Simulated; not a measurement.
Results of a calculation; reference values are marked as such.
Shift of the 1s eigenvalue on ionisation to the NIST ground configuration of the next ion, ion minus parent (eV) across the periodic table, ions of charge +4 in their NIST ground configurations, period by period with the f blocks last; some elements are not shown. Level of theory: Dirac Kohn-Sham, BLYP, spin-unpolarised, spherical densities, finite nucleus; open shells fill j = l - 1/2 first; Fermi nuclear charge, rms radius of each element as measured or else 0.836 A^(1/3) + 0.57 fm (a radial shooting solver on a logarithmic mesh with Libxc functionals).

C -84.01  N -31.43  O -34.71  F -40.36  Ne -42.57
Mg -46.64  Al -48.65  Si -50.63  P -20.35  S -21.66  Cl -22.11  Ar -23.23
K -24.24  Ca -25.33  Sc -26.42  Ti -27.50  V -24.08  Cr -24.65  Mn -25.22  Fe -25.79  Co -26.29  Ni -26.86  Cu -27.43  Zn -27.99  Ga -28.55  Ge -29.11  As -17.60  Se -18.36  Br -17.75  Kr -18.43
Rb -18.82  Sr -19.47  Zr -20.76  Nb -17.32  Mo -17.82  Tc -18.32  Ru -18.83  Rh -19.21  Pd -19.72  Ag -20.22  Cd -20.73  In -21.23  Sn -21.74  Sb -14.69  Te -15.18  I -14.55  Xe -15.01
Cs -15.02  Ba -15.46  Lu -24.24  Hf -24.39  Ta -15.72  W -16.08  Re -16.44  Os -16.80  Ir -16.84  Pt -17.20  Au -17.56  Hg -17.92  Tl -18.28  Pb -18.65  Bi -14.14  Po -14.54  At -13.80  Rn -14.17
Fr -13.44  Ra -13.77  Lr -20.01  Rf -20.25  Db -14.03  Sg -14.31  Bh -14.58  Hs -14.87
La -15.89  Ce -16.33  Pr -22.68  Nd -16.60  Pm -16.76  Sm -23.03  Eu -17.11  Gd -17.29  Tb -17.47  Dy -17.65  Ho -17.84  Er -18.02  Tm -18.21  Yb -18.39
Ac -14.09  Th -14.42  Pa -17.28  U -17.50  Np -17.74  Pu -17.99  Am -18.25  Cm -18.51  Bk -18.50  Cf -18.75  Es -19.01  Fm -19.26  Md -19.51  No -19.76

Cost: 202 timed runs behind this took 0.02 to 3.3 s of wall time each (median 0.14 s), on one thread (processor not recorded).
